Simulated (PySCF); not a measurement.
PySCF input file for selenophene (C4H4Se), SMILES c1c[se]cc1, PBE0/def2-TZVP. Geometry optimised at r2SCAN-D4/def2-SVP.

```python
import numpy as np
from pyscf import gto, scf, dft, lo
from pyscf.data import radii
from pyscf.prop.polarizability import rks as pol

mol = gto.M(
    atom='''
    C    -0.00000000   -0.71478988   -1.67891684
    C    -0.00000000    0.71478987   -1.67891684
    C    -0.00000000    1.28882874   -0.43328133
    Se    0.00000000   -0.00000000    0.90927390
    C    -0.00000000   -1.28882874   -0.43328134
    H     0.00000000   -1.30948482   -2.59640598
    H     0.00000000    1.30948484   -2.59640597
    H     0.00000000    2.35131642   -0.18806131
    H     0.00000000   -2.35131642   -0.18806131
    ''',
    basis='def2-TZVP',
    charge=0,
    spin=0,
    symmetry=True,
    max_memory=1600,
    verbose=4,
)
mf = dft.RKS(mol, xc='pbe0').density_fit(auxbasis='def2-universal-jkfit')
mf.grids.level = 3
mf.conv_tol = 1e-10
mf.max_cycle = 100
mf.kernel()
mf.analyze()

# [left out here: the lines that compute and print the populations, bond orders and multipoles]
```

Output:

```
PySCF version 2.14.0

[INPUT] verbose = 4
[INPUT] num. atoms = 9
[INPUT] num. electrons = 62
[INPUT] charge = 0
[INPUT] spin (= nelec alpha-beta = 2S) = 0
[INPUT] symmetry True subgroup None
[INPUT] Mole.unit = angstrom
[INPUT] Symbol           X                Y                Z      unit          X                Y                Z       unit  Magmom
[INPUT]  1 C      0.000000000000  -0.714789880000  -1.678916840000 AA    0.000000000000  -1.350757109811  -3.172693013520 Bohr   0.0
[INPUT]  2 C      0.000000000000   0.714789870000  -1.678916840000 AA    0.000000000000   1.350757090913  -3.172693013520 Bohr   0.0
[INPUT]  3 C      0.000000000000   1.288828740000  -0.433281330000 AA    0.000000000000   2.435533340068  -0.818783048587 Bohr   0.0
[INPUT]  4 Se     0.000000000000   0.000000000000   0.909273900000 AA    0.000000000000   0.000000000000   1.718278643215 Bohr   0.0
[INPUT]  5 C      0.000000000000  -1.288828740000  -0.433281340000 AA    0.000000000000  -2.435533340068  -0.818783067485 Bohr   0.0
[INPUT]  6 H      0.000000000000  -1.309484820000  -2.596405980000 AA    0.000000000000  -2.474567674075  -4.906496210383 Bohr   0.0
[INPUT]  7 H      0.000000000000   1.309484840000  -2.596405970000 AA    0.000000000000   2.474567711870  -4.906496191486 Bohr   0.0
[INPUT]  8 H      0.000000000000   2.351316420000  -0.188061310000 AA    0.000000000000   4.443344065993  -0.355384370527 Bohr   0.0
[INPUT]  9 H      0.000000000000  -2.351316420000  -0.188061310000 AA    0.000000000000  -4.443344065993  -0.355384370527 Bohr   0.0

nuclear repulsion = 311.282782525858
point group symmetry = C2v
symmetry origin: [ 0.00000000e+00 -1.21917813e-09 -2.13356175e-09]
symmetry axis x: [1. 0. 0.]
symmetry axis y: [ 0.00000000e+00  1.00000000e+00 -3.74369965e-09]
symmetry axis z: [0.00000000e+00 3.74369965e-09 1.00000000e+00]
num. orbitals of irrep A1 = 73
num. orbitals of irrep A2 = 27
num. orbitals of irrep B1 = 33
num. orbitals of irrep B2 = 63
number of shells = 76
number of NR pGTOs = 319
number of NR cGTOs = 196
basis = def2-TZVP
ecp = {}


[settings echo left out]
init E= -2555.78982725833
HOMO (B1) = -0.275455632347698  LUMO (B1) = -0.0888954366565491  gap/eV = 5.07656
cycle= 1 E= -2555.91035640231  delta_E= -0.121  |g|= 0.453  |ddm|= 2.65
HOMO (A2) = -0.197973813968908  LUMO (B2) = 0.0139240817250155  gap/eV = 5.76604
cycle= 2 E= -2555.86463740165  delta_E= 0.0457  |g|= 0.595  |ddm|= 0.677
HOMO (B1) = -0.250148968783336  LUMO (B1) = -0.0236982947456212  gap/eV = 6.16204
cycle= 3 E= -2555.94358358621  delta_E= -0.0789  |g|= 0.104  |ddm|= 0.51
HOMO (A2) = -0.252248161376273  LUMO (B1) = -0.0248790158545606  gap/eV = 6.18703
cycle= 4 E= -2555.94689891582  delta_E= -0.00332  |g|= 0.0318  |ddm|= 0.125
HOMO (A2) = -0.249906686553771  LUMO (B1) = -0.0229691615232337  gap/eV = 6.17528
cycle= 5 E= -2555.9471294283  delta_E= -0.000231  |g|= 0.0141  |ddm|= 0.028
HOMO (A2) = -0.251142526767818  LUMO (B1) = -0.0235644767167509  gap/eV = 6.19271
cycle= 6 E= -2555.94718056334  delta_E= -5.11e-05  |g|= 0.0014  |ddm|= 0.0108
HOMO (A2) = -0.251145329643645  LUMO (B1) = -0.0235949493084586  gap/eV = 6.19196
cycle= 7 E= -2555.94718104953  delta_E= -4.86e-07  |g|= 0.000453  |ddm|= 0.00184
HOMO (A2) = -0.251100990953134  LUMO (B1) = -0.0235436721553128  gap/eV = 6.19215
cycle= 8 E= -2555.94718109787  delta_E= -4.83e-08  |g|= 0.000105  |ddm|= 0.000606
HOMO (A2) = -0.251112044503278  LUMO (B1) = -0.0235534761529852  gap/eV = 6.19218
cycle= 9 E= -2555.94718110055  delta_E= -2.68e-09  |g|= 2.1e-05  |ddm|= 0.00012
HOMO (A2) = -0.251112392632368  LUMO (B1) = -0.0235531425382129  gap/eV = 6.19220
cycle= 10 E= -2555.94718110074  delta_E= -1.9e-10  |g|= 4.04e-06  |ddm|= 3.74e-05
HOMO (A2) = -0.251112429369662  LUMO (B1) = -0.0235529316783287  gap/eV = 6.19221
cycle= 11 E= -2555.94718110075  delta_E= -3.64e-12  |g|= 4.91e-07  |ddm|= 1.06e-05
HOMO (A2) = -0.251112451744021  LUMO (B1) = -0.023552916919809  gap/eV = 6.19221
Extra cycle  E= -2555.94718110074  delta_E= 3.18e-12  |g|= 5.35e-07  |ddm|= 1.46e-06
converged SCF energy = -2555.94718110074
**** SCF Summaries ****
Total Energy =                       -2555.947181100743364
Nuclear Repulsion Energy =             311.282782525857726
One-electron Energy =                -4170.326257086610894
Two-electron Energy =                 1303.096293460009747
Two-electron Coulomb Energy =         1412.964410947803117
DFT Exchange-Correlation Energy =     -109.868117487793398
HOMO-LUMO gap [eV] =                     6.192210344633262
Wave-function symmetry = A1
occupancy for each irrep:     A1   A2   B1   B2
                              15    2    5    9
**** MO energy ****
MO #1 (A1 #1), energy= -454.298468026136 occ= 2
MO #2 (A1 #2), energy= -58.2429791196989 occ= 2
MO #3 (B2 #1), energy= -52.2538276236547 occ= 2
MO #4 (A1 #3), energy= -52.2525576276354 occ= 2
MO #5 (B1 #1), energy= -52.2517298293134 occ= 2
MO #6 (B2 #2), energy= -10.2548608406838 occ= 2
MO #7 (A1 #4), energy= -10.2548419411512 occ= 2
[...]
pop of  0 C 4dyz          0.00062
pop of  0 C 4dz^2         0.00018
pop of  0 C 4dxz          0.00009
pop of  0 C 4dx2-y2       0.00022
pop of  0 C 4f-3          0.00043
pop of  0 C 4f-2          0.00003
pop of  0 C 4f-1          0.00089
pop of  0 C 4f+0          0.00024
pop of  0 C 4f+1          0.00013
pop of  0 C 4f+2          0.00041
pop of  0 C 4f+3          0.00022
pop of  1 C 1s            1.99991
pop of  1 C 2s            0.98729
pop of  1 C 3s            0.00376
pop of  1 C 4s            0.00041
pop of  1 C 5s            0.00007
pop of  1 C 2px           1.03539
pop of  1 C 2py           1.03042
pop of  1 C 2pz           1.06892
pop of  1 C 3px           0.00331
pop of  1 C 3py           0.00457
pop of  1 C 3pz           0.00408
pop of  1 C 4px           0.00017
pop of  1 C 4py           0.00054
pop of  1 C 4pz           0.00085
pop of  1 C 3dxy          0.00086
pop of  1 C 3dyz          0.00088
pop of  1 C 3dz^2         0.00201
pop of  1 C 3dxz          0.00069
pop of  1 C 3dx2-y2       0.00197
pop of  1 C 4dxy          0.00003
pop of  1 C 4dyz          0.00062
pop of  1 C 4dz^2         0.00018
pop of  1 C 4dxz          0.00009
pop of  1 C 4dx2-y2       0.00022
pop of  1 C 4f-3          0.00043
pop of  1 C 4f-2          0.00003
pop of  1 C 4f-1          0.00089
pop of  1 C 4f+0          0.00024
pop of  1 C 4f+1          0.00013
pop of  1 C 4f+2          0.00041
pop of  1 C 4f+3          0.00022
pop of  2 C 1s            1.99991
pop of  2 C 2s            1.05565
pop of  2 C 3s            0.00360
pop of  2 C 4s            0.00130
pop of  2 C 5s            0.00009
pop of  2 C 2px           1.10352
pop of  2 C 2py           1.08375
pop of  2 C 2pz           1.01404
pop of  2 C 3px           0.00550
pop of  2 C 3py           0.00312
pop of  2 C 3pz           0.00373
pop of  2 C 4px           0.00039
pop of  2 C 4py           0.00079
pop of  2 C 4pz           0.00113
pop of  2 C 3dxy          0.00106
pop of  2 C 3dyz          0.00261
pop of  2 C 3dz^2         0.00113
pop of  2 C 3dxz          0.00123
pop of  2 C 3dx2-y2       0.00275
pop of  2 C 4dxy          0.00010
pop of  2 C 4dyz          0.00025
pop of  2 C 4dz^2         0.00038
pop of  2 C 4dxz          0.00020
pop of  2 C 4dx2-y2       0.00034
pop of  2 C 4f-3          0.00068
pop of  2 C 4f-2          0.00002
pop of  2 C 4f-1          0.00079
pop of  2 C 4f+0          0.00033
pop of  2 C 4f+1          0.00027
pop of  2 C 4f+2          0.00045
pop of  2 C 4f+3          0.00030
pop of  3 Se 1s           1.99997
pop of  3 Se 2s           1.99963
pop of  3 Se 3s           1.99875
pop of  3 Se 4s           1.72235
pop of  3 Se 5s           0.00352
pop of  3 Se 6s           0.00156
pop of  3 Se 2px          1.99999
pop of  3 Se 2py          1.99998
pop of  3 Se 2pz          1.99998
pop of  3 Se 3px          1.99984
pop of  3 Se 3py          1.99978
pop of  3 Se 3pz          1.99981
pop of  3 Se 4px          1.67705
pop of  3 Se 4py          0.93030
pop of  3 Se 4pz          1.29221
pop of  3 Se 5px          0.00215
pop of  3 Se 5py          0.01002
pop of  3 Se 5pz          0.00398
pop of  3 Se 6px          0.00026
pop of  3 Se 6py          0.00144
pop of  3 Se 6pz          0.00050
pop of  3 Se 3dxy         1.99991
pop of  3 Se 3dyz         1.99979
pop of  3 Se 3dz^2        1.99987
pop of  3 Se 3dxz         1.99990
pop of  3 Se 3dx2-y2      1.99988
pop of  3 Se 4dxy         0.00835
pop of  3 Se 4dyz         0.00603
pop of  3 Se 4dz^2        0.00284
pop of  3 Se 4dxz         0.00356
pop of  3 Se 4dx2-y2      0.00250
pop of  3 Se 5dxy         0.00005
pop of  3 Se 5dyz         0.00040
pop of  3 Se 5dz^2        0.00063
pop of  3 Se 5dxz         0.00003
pop of  3 Se 5dx2-y2      0.00039
pop of  3 Se 6dxy         0.00002
pop of  3 Se 6dyz         0.00011
pop of  3 Se 6dz^2        0.00001
pop of  3 Se 6dxz         0.00002
pop of  3 Se 6dx2-y2      0.00003
pop of  3 Se 4f-3         0.00016
pop of  3 Se 4f-2         0.00030
pop of  3 Se 4f-1         0.00006
pop of  3 Se 4f+0         0.00004
pop of  3 Se 4f+1         0.00023
pop of  3 Se 4f+2         0.00084
pop of  3 Se 4f+3         0.00041
pop of  4 C 1s            1.99991
pop of  4 C 2s            1.05565
pop of  4 C 3s            0.00360
pop of  4 C 4s            0.00130
pop of  4 C 5s            0.00009
pop of  4 C 2px           1.10352
pop of  4 C 2py           1.08375
pop of  4 C 2pz           1.01404
pop of  4 C 3px           0.00550
pop of  4 C 3py           0.00312
pop of  4 C 3pz           0.00373
pop of  4 C 4px           0.00039
pop of  4 C 4py           0.00079
pop of  4 C 4pz           0.00113
pop of  4 C 3dxy          0.00106
pop of  4 C 3dyz          0.00261
pop of  4 C 3dz^2         0.00113
pop of  4 C 3dxz          0.00123
pop of  4 C 3dx2-y2       0.00275
pop of  4 C 4dxy          0.00010
pop of  4 C 4dyz          0.00025
pop of  4 C 4dz^2         0.00038
pop of  4 C 4dxz          0.00020
pop of  4 C 4dx2-y2       0.00034
pop of  4 C 4f-3          0.00068
pop of  4 C 4f-2          0.00002
pop of  4 C 4f-1          0.00079
pop of  4 C 4f+0          0.00033
pop of  4 C 4f+1          0.00027
pop of  4 C 4f+2          0.00045
pop of  4 C 4f+3          0.00030
pop of  5 H 1s            0.85991
pop of  5 H 2s            0.00526
pop of  5 H 3s            0.00254
pop of  5 H 2px           0.00022
pop of  5 H 2py           0.00031
pop of  5 H 2pz           0.00056
pop of  6 H 1s            0.85991
pop of  6 H 2s            0.00526
pop of  6 H 3s            0.00254
pop of  6 H 2px           0.00022
pop of  6 H 2py           0.00031
pop of  6 H 2pz           0.00056
pop of  7 H 1s            0.84803
pop of  7 H 2s            0.00557
pop of  7 H 3s            0.00277
pop of  7 H 2px           0.00025
pop of  7 H 2py           0.00079
pop of  7 H 2pz           0.00008
pop of  8 H 1s            0.84803
pop of  8 H 2s            0.00557
pop of  8 H 3s            0.00277
pop of  8 H 2px           0.00025
pop of  8 H 2py           0.00079
pop of  8 H 2pz           0.00008
 [note: PySCF takes these on meta-Lowdin orbitals]
 ** Mulliken atomic charges  **
charge of    0C =     -0.14960
charge of    1C =     -0.14960
charge of    2C =     -0.28940
charge of    3Se =      0.33058
charge of    4C =     -0.28940
charge of    5H =      0.13121
charge of    6H =      0.13121
charge of    7H =      0.14250
charge of    8H =      0.14250
Dipole moment(X, Y, Z, Debye):  0.00000,  0.00000, -0.39120
Mulliken charges [-0.1583 -0.1583 -0.2167  0.1963 -0.2167  0.1277  0.1277  0.1492  0.1492] spin [0. 0. 0. 0. 0. 0. 0. 0. 0.]
lowdin charges [-0.2138 -0.2138 -0.3748  0.6216 -0.3748  0.1456  0.1456  0.1322  0.1322] spin [0. 0. 0. 0. 0. 0. 0. 0. 0.]
meta_lowdin charges [-0.1496 -0.1496 -0.2894  0.3306 -0.2894  0.1312  0.1312  0.1425  0.1425] spin [0. 0. 0. 0. 0. 0. 0. 0. 0.]
IAO charges [-0.1804 -0.1804 -0.3461  0.3847 -0.3461  0.1615  0.1615  0.1727  0.1727] spin [0. 0. 0. 0. 0. 0. 0. 0. 0.]
bond order C1-C2: Mayer 1.267, Wiberg (Lowdin) 1.429
bond order C1-C3: Mayer 0.011, Wiberg (Lowdin) 0.273
bond order C2-C3: Mayer 1.693, Wiberg (Lowdin) 1.833
bond order C1-Se4: Mayer 0.102, Wiberg (Lowdin) 0.302
bond order C2-Se4: Mayer 0.102, Wiberg (Lowdin) 0.302
bond order C3-Se4: Mayer 1.225, Wiberg (Lowdin) 1.525
bond order C1-C5: Mayer 1.693, Wiberg (Lowdin) 1.833
bond order C2-C5: Mayer 0.011, Wiberg (Lowdin) 0.273
bond order C3-C5: Mayer 0.083, Wiberg (Lowdin) 0.243
bond order Se4-C5: Mayer 1.225, Wiberg (Lowdin) 1.525
bond order C1-H6: Mayer 0.944, Wiberg (Lowdin) 0.833
bond order C2-H7: Mayer 0.944, Wiberg (Lowdin) 0.833
bond order C3-H8: Mayer 0.936, Wiberg (Lowdin) 0.876
bond order C5-H9: Mayer 0.936, Wiberg (Lowdin) 0.876
dipole / D [ 0.      0.     -0.3912] traceless quadrupole (Buckingham) / D A [[-8.2099  0.      0.    ]
 [ 0.      6.0296 -0.    ]
 [ 0.     -0.      2.1803]]
ESP charges [-0.1715 -0.1715 -0.2614  0.0937 -0.2614  0.1708  0.1708  0.2153  0.2153]
Isotropic polarizability 66.3546845414
Polarizability anisotropy 37.7953575748
```

The run converged.
